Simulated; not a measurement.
def2 core potentials replace the inner electrons of Sn.

Species: Ge11Sn3H20 nanodot, form with Sn on one chosen set of sites (charge 0, multiplicity 1).

Method: PBE-D3(BJ)/def2-SVP run with an electronic-structure code. No frequencies were computed at this level.

Input:
```yaml
crystal:
  periodic: [false, false, false]
  atoms:
    - { symbol: Sn, position_ang: [-1.913664, 0.984194, 0.449889] }
    - { symbol: Ge, position_ang: [-0.686851, -0.687365, 2.056173] }
    - { symbol: Ge, position_ang: [-0.203811, 2.453756, -1.053573] }
    - { symbol: Sn, position_ang: [0.982645, -1.913565, 0.450795] }
    - { symbol: Ge, position_ang: [0.686613, 0.686752, -2.591668] }
    - { symbol: Ge, position_ang: [2.453893, -0.203885, -1.053716] }
    - { symbol: Ge, position_ang: [-3.658272, -0.603574, -0.656151] }
    - { symbol: Ge, position_ang: [-2.490734, -2.49081, -1.651009] }
    - { symbol: Ge, position_ang: [-0.603138, -3.65809, -0.656292] }
    - { symbol: Sn, position_ang: [-1.08325, -1.083365, -3.54438] }
    - { symbol: Ge, position_ang: [0.595967, 0.596245, 3.623843] }
    - { symbol: Ge, position_ang: [0.769154, 3.519154, 0.907012] }
    - { symbol: Ge, position_ang: [2.023024, 2.022894, 2.323802] }
    - { symbol: Ge, position_ang: [3.519263, 0.769125, 0.906985] }
    - { symbol: H, position_ang: [-2.948371, 1.812584, 1.504378] }
    - { symbol: H, position_ang: [-1.651113, -1.651093, 2.726141] }
    - { symbol: H, position_ang: [-1.255639, 3.400318, -1.670538] }
    - { symbol: H, position_ang: [1.812795, -2.947838, 1.504347] }
    - { symbol: H, position_ang: [1.582462, 1.582464, -3.478621] }
    - { symbol: H, position_ang: [3.400393, -1.255744, -1.670696] }
    - { symbol: H, position_ang: [-4.524792, -0.010054, -1.740235] }
    - { symbol: H, position_ang: [-4.670951, -1.224551, 0.272106] }
    - { symbol: H, position_ang: [-3.282581, -3.282655, -2.729746] }
    - { symbol: H, position_ang: [-0.009945, -4.524757, -1.740456] }
    - { symbol: H, position_ang: [-1.224213, -4.670716, 0.271994] }
    - { symbol: H, position_ang: [0.047675, -1.759371, -4.646441] }
    - { symbol: H, position_ang: [-1.759235, 0.047501, -4.646536] }
    - { symbol: H, position_ang: [-0.279689, 1.411928, 4.547873] }
    - { symbol: H, position_ang: [1.411521, -0.279742, 4.547691] }
    - { symbol: H, position_ang: [-0.390727, 4.156847, 1.655288] }
    - { symbol: H, position_ang: [1.57074, 4.726881, 0.452201] }
    - { symbol: H, position_ang: [2.896886, 2.896708, 3.222392] }
    - { symbol: H, position_ang: [4.156982, -0.390868, 1.655062] }
    - { symbol: H, position_ang: [4.726966, 1.570691, 0.452085] }
basis:
  gaussian: { orbitals: def2-svp }
hamiltonian:
  xc: pbe
  dispersion: d3bj
relax:
  max_steps: 150
  f_tol: 0.02
scf:
  lower_state_search: "off"
```

Output:

```
Functional definition: PBE
these checks for a lower state are left out or cut short: stability, starts, cluster_reference, orbital_swaps, neighbouring_geometries, increment
5894 factors; their error is unknown
mean field evaluation 1: about -639347.5744 eV, gradient 6.6e1 eV
mean field evaluation 2: about -639345.4815 eV, gradient 7.6e1 eV
mean field evaluation 4: about -639353.6144 eV, gradient 5.6e0 eV
mean field evaluation 8: about -639353.6875 eV, gradient 2.5e-1 eV
mean field evaluation 16: about -639353.3267 eV, gradient 4.6e-4 eV
mean field -639353.32671099 eV, -23495.8013873789 hartree, gradient 2.8e-6 eV, S^2 0.000000; 0 other end points of the search recorded, 0 dependent functions left out
reference -639353.32679722 eV, -23495.8013905480 hartree; 219, 219 occupied and 311, 311 virtual orbitals, 5894 factors
relax step   1: F+E_penalty+E_count = -639355.29357565 eV  Δ(F+E_penalty+E_count) = +0.000e0 eV  max|allowed force component| = 1.015e0 eV/Å  Δτ_max = 0.0000 Å  (20 SCF iters, accepted)
these checks for a lower state are left out or cut short: stability, starts, cluster_reference, orbital_swaps, neighbouring_geometries, increment
5894 factors; their error is unknown
mean field -639354.37186281 eV, -23495.8397959999 hartree, gradient 2.9e-6 eV, S^2 0.000000; 0 other end points of the search recorded, 0 dependent functions left out
reference -639354.37194959 eV, -23495.8397991891 hartree; 219, 219 occupied and 311, 311 virtual orbitals, 5894 factors
relax step   2: F+E_penalty+E_count = -639356.32727690 eV  Δ(F+E_penalty+E_count) = -1.034e0 eV  max|allowed force component| = 5.681e-1 eV/Å  Δτ_max = 0.1948 Å  (24 SCF iters, accepted)
these checks for a lower state are left out or cut short: stability, starts, cluster_reference, orbital_swaps, neighbouring_geometries, increment
5894 factors; their error is unknown
mean field evaluation 32: about -639354.6701 eV, gradient 2.4e1 eV
mean field -639354.70501809 eV, -23495.8520392308 hartree, gradient 1.8e-6 eV, S^2 0.000000; 0 other end points of the search recorded, 0 dependent functions left out
reference -639354.70510620 eV, -23495.8520424685 hartree; 219, 219 occupied and 311, 311 virtual orbitals, 5894 factors
relax step   3: F+E_penalty+E_count = -639356.64398541 eV  Δ(F+E_penalty+E_count) = -3.167e-1 eV  max|allowed force component| = 2.043e-1 eV/Å  Δτ_max = 0.2000 Å  (23 SCF iters, accepted)
these checks for a lower state are left out or cut short: stability, starts, cluster_reference, orbital_swaps, neighbouring_geometries, increment
5894 factors; their error is unknown
mean field -639354.73233257 eV, -23495.8530430194 hartree, gradient 2.3e-6 eV, S^2 0.000000; 0 other end points of the search recorded, 0 dependent functions left out
reference -639354.73242085 eV, -23495.8530462634 hartree; 219, 219 occupied and 311, 311 virtual orbitals, 5894 factors
relax step   4: F+E_penalty+E_count = -639356.65649453 eV  Δ(F+E_penalty+E_count) = -1.251e-2 eV  max|allowed force component| = 3.416e-1 eV/Å  Δτ_max = 0.2000 Å  (23 SCF iters, accepted)
these checks for a lower state are left out or cut short: stability, starts, cluster_reference, orbital_swaps, neighbouring_geometries, increment
5894 factors; their error is unknown
mean field -639354.87638897 eV, -23495.8583369942 hartree, gradient 1.5e-6 eV, S^2 0.000000; 0 other end points of the search recorded, 0 dependent functions left out
reference -639354.87647667 eV, -23495.8583402174 hartree; 219, 219 occupied and 311, 311 virtual orbitals, 5894 factors
relax step   5: F+E_penalty+E_count = -639356.80163743 eV  Δ(F+E_penalty+E_count) = -1.451e-1 eV  max|allowed force component| = 8.325e-2 eV/Å  Δτ_max = 0.2000 Å  (19 SCF iters, accepted)
these checks for a lower state are left out or cut short: stability, starts, cluster_reference, orbital_swaps, neighbouring_geometries, increment
5894 factors; their error is unknown
mean field -639354.89540586 eV, -23495.8590358521 hartree, gradient 2.2e-6 eV, S^2 0.000000; 0 other end points of the search recorded, 0 dependent functions left out
reference -639354.89549343 eV, -23495.8590390701 hartree; 219, 219 occupied and 311, 311 virtual orbitals, 5894 factors
relax step   6: F+E_penalty+E_count = -639356.82236186 eV  Δ(F+E_penalty+E_count) = -2.072e-2 eV  max|allowed force component| = 5.212e-2 eV/Å  Δτ_max = 0.1999 Å  (18 SCF iters, accepted)
these checks for a lower state are left out or cut short: stability, starts, cluster_reference, orbital_swaps, neighbouring_geometries, increment
5894 factors; their error is unknown
mean field evaluation 64: about -639354.8992 eV, gradient 1.3e-1 eV
mean field -639354.89920530 eV, -23495.8591754791 hartree, gradient 2.5e-6 eV, S^2 0.000000; 0 other end points of the search recorded, 0 dependent functions left out
reference -639354.89929297 eV, -23495.8591787009 hartree; 219, 219 occupied and 311, 311 virtual orbitals, 5894 factors
relax step   7: F+E_penalty+E_count = -639356.82485196 eV  Δ(F+E_penalty+E_count) = -2.490e-3 eV  max|allowed force component| = 1.281e-2 eV/Å  Δτ_max = 0.0338 Å  (20 SCF iters, accepted)
Total energy: -639356.82493963 eV, -23495.9299449104 hartree
Atom 0 at    -2.252857     0.742958     0.738296 Å, force    -0.000363    -0.010871     0.002771 eV/Å
Atom 1 at    -0.708410    -0.708368     2.308205 Å, force    -0.006359    -0.006386     0.001052 eV/Å
Atom 2 at    -0.622091     2.225791    -0.712678 Å, force    -0.006455     0.007938     0.005209 eV/Å
Atom 3 at     0.742946    -2.252818     0.738321 Å, force    -0.010868    -0.000357     0.002789 eV/Å
Atom 4 at     0.799397     0.799426    -2.116874 Å, force    -0.005789    -0.005789    -0.010319 eV/Å
Atom 5 at     2.225763    -0.622053    -0.712667 Å, force     0.007923    -0.006466     0.005197 eV/Å
Atom 6 at    -3.688583    -0.843830    -0.803605 Å, force     0.006275     0.001643    -0.008190 eV/Å
Atom 7 at    -2.231512    -2.231564    -2.203522 Å, force    -0.000853    -0.000845    -0.006260 eV/Å
Atom 8 at    -0.843742    -3.688611    -0.803616 Å, force     0.001642     0.006290    -0.008212 eV/Å
Atom 9 at    -0.694651    -0.694634    -3.696446 Å, force    -0.007845    -0.007867     0.012808 eV/Å
Atom 10 at     0.744913     0.744977     3.643267 Å, force     0.000270     0.000311     0.003856 eV/Å
Atom 11 at     0.770680     3.590942     0.773245 Å, force     0.002031     0.001497     0.000384 eV/Å
Atom 12 at     2.143406     2.143439     2.195308 Å, force    -0.000109    -0.000114     0.001850 eV/Å
Atom 13 at     3.590919     0.770633     0.773331 Å, force     0.001483     0.002007     0.000402 eV/Å
Atom 14 at    -3.288641     1.773589     1.683683 Å, force     0.003851     0.000200    -0.004141 eV/Å
Atom 15 at    -1.587516    -1.587478     3.255149 Å, force     0.003161     0.003164     0.002993 eV/Å
Atom 16 at    -1.457444     3.156342    -1.649568 Å, force     0.001980    -0.000628    -0.002238 eV/Å
Atom 17 at     1.773599    -3.288546     1.683748 Å, force     0.000198     0.003843    -0.004151 eV/Å
Atom 18 at     1.720352     1.720382    -2.982150 Å, force     0.004098     0.004095     0.006069 eV/Å
Atom 19 at     3.156308    -1.457409    -1.649563 Å, force    -0.000622     0.001978    -0.002228 eV/Å
Atom 20 at    -4.612176     0.012192    -1.721021 Å, force    -0.004167     0.000094    -0.000197 eV/Å
Atom 21 at    -4.604934    -1.751821     0.070631 Å, force     0.000310     0.001573     0.003063 eV/Å
Atom 22 at    -3.122416    -3.122472    -3.129142 Å, force    -0.000928    -0.000932     0.004764 eV/Å
Atom 23 at     0.012360    -4.612112    -1.721050 Å, force     0.000092    -0.004176    -0.000190 eV/Å
Atom 24 at    -1.751700    -4.605047     0.070563 Å, force     0.001566     0.000313     0.003065 eV/Å
Atom 25 at     0.303281    -1.681602    -4.717311 Å, force     0.005088     0.003292    -0.000540 eV/Å
Atom 26 at    -1.681676     0.303286    -4.717267 Å, force     0.003297     0.005094    -0.000536 eV/Å
Atom 27 at    -0.121245     1.658209     4.561689 Å, force     0.002019     0.002706    -0.002919 eV/Å
Atom 28 at     1.658119    -0.121150     4.561743 Å, force     0.002715     0.002012    -0.002923 eV/Å
Atom 29 at    -0.132826     4.502515     1.656121 Å, force     0.000527    -0.002413    -0.000825 eV/Å
Atom 30 at     1.703666     4.512184    -0.068157 Å, force    -0.002879     0.001011    -0.001400 eV/Å
Atom 31 at     3.042062     3.042096     3.103021 Å, force     0.000103     0.000108     0.001250 eV/Å
Atom 32 at     4.502314    -0.132971     1.656292 Å, force    -0.002395     0.000532    -0.000842 eV/Å
Atom 33 at     4.512337     1.703525    -0.067978 Å, force     0.001000    -0.002856    -0.001408 eV/Å
Dipole moment:    -0.013629    -0.013620     0.006158 e Å
Checks for a lower state left out: stability, starts, cluster_reference, orbital_swaps, neighbouring_geometries, increment
```

Cost: very roughly 6 core-minutes.
